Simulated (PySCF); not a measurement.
Isomers of C2H6O2Si. Level of theory: PySCF 2.14.0, PBE0-D3(BJ)/def2-SVP geometry optimisation, gas phase. Energies are electronic, without zero-point or thermal terms, for one conformer each. No frequencies were run at this level. Point groups hold within 0.08 Å.

Question: Order them by energy at this level, lowest first, and give relative energies in kcal/mol.
A. `[O:1]=[C:2]([OH:3])[CH2:4][SiH3:5]` with O1–C2–O3–H 0°, O1–C2–C4–Si5 -87°
B. `[CH2:1]1[CH2:2][O:3][SiH2:4][O:5]1` with O5–C1–C2–O3 -35°, C1–C2–O3–Si4 26°, C2–O3–Si4–O5 -10°, O3–Si4–O5–C1 -11°
C. `[CH2:1]=[CH:2][O:3][SiH2:4][OH:5]` with C1–C2–O3–Si4 27°, C2–O3–Si4–O5 -68°, O3–Si4–O5–H 179°
D. `[CH3:1][O:2][C:3](=[O:4])[SiH3:5]` with C1–O2–C3–O4 0°

Answer: B (0.0), C (6.0), A (18.3), D (38.5).

As drawn, the lowest has an Si–O bond, which the highest lacks; the highest has a C=O bond, a C(=O)–O unit and an Si–C bond, which the lowest lacks.

```csv
SMILES,E (Eh),E rel (kcal/mol),dipole (D),point group,"A, B, C (MHz)"
C1CO[SiH2]O1,-519.17756,0.0,1.08,C2,"6659, 4906, 3090"
C=CO[SiH2]O,-519.16794,6.0,1.92,C1,"7406, 2888, 2274"
O=C(O)C[SiH3],-519.14838,18.3,1.57,C1,"7648, 2300, 2066"
COC(=O)[SiH3],-519.11614,38.5,1.66,–,"8872, 2410, 1963"
```

Time and hardware: 4 timed runs behind this (PBE0-D3(BJ)/def2-SVP geometry optimisation; inputs of 11 atoms) took 21 to 43 s of wall time each, on one thread of Arm Neoverse V2 (where recorded). Some hosts were shared with other jobs, which can slow a run.
